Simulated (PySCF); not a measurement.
**Effect of structural changes**

Computed, not measured: PySCF, TDA wB97X-D/def2-TZVPD excited states, vertical, gas phase. Geometry: PBE0-D3(BJ)/def2-SVP.

Each molecule in one low-energy conformer.

Scalar relativity is left out, which matters for the atoms heavier than Zn.

(1) How does the vertical S1–T1 gap change along this series?
- Clc1cccnc1 (H on C replaced by Cl)
- Cc1cccnc1 (H on C replaced by CH3)
- Brc1cccnc1 (H on C replaced by Br)
- Fc1cccnc1 (H on C replaced by F)

## Answers

(1) 
| molecule | S1 (eV) | S1 from | f(S1) | T1 (eV) | T1 from | S1 − T1 (eV) | S0–T1 spin-orbit coupling (cm⁻¹) | S1–T1 spin-orbit coupling (cm⁻¹) |
| --- | --- | --- | --- | --- | --- | --- | --- | --- |
| Clc1cccnc1 | 5.07 | HOMO−1→LUMO | 0.006 | 4.17 | HOMO→LUMO+1 | 0.90 | 0.05 | 3.04 |
| Cc1cccnc1 | 5.06 | HOMO−1→LUMO | 0.006 | 4.27 | HOMO→LUMO+1 | 0.78 | 1.42 | 5.59 |
| Brc1cccnc1 | 5.05 | HOMO−1→LUMO | 0.006 | 4.17 | HOMO→LUMO+1 | 0.88 | 0.15 | 33.29 |
| Fc1cccnc1 | 5.07 | HOMO−1→LUMO | 0.005 | 4.32 | HOMO→LUMO+1 | 0.75 | 0.16 | 6.00 |

The vertical S1–T1 gap is lowest for Fc1cccnc1 and highest for Clc1cccnc1.

Timing: 4 timed runs behind this (inputs of 11 to 14 atoms) took 67 to 85 s of wall time each, on one thread of Arm Neoverse V1 or Intel Xeon Platinum 8259CL. The hosts were shared with other jobs.
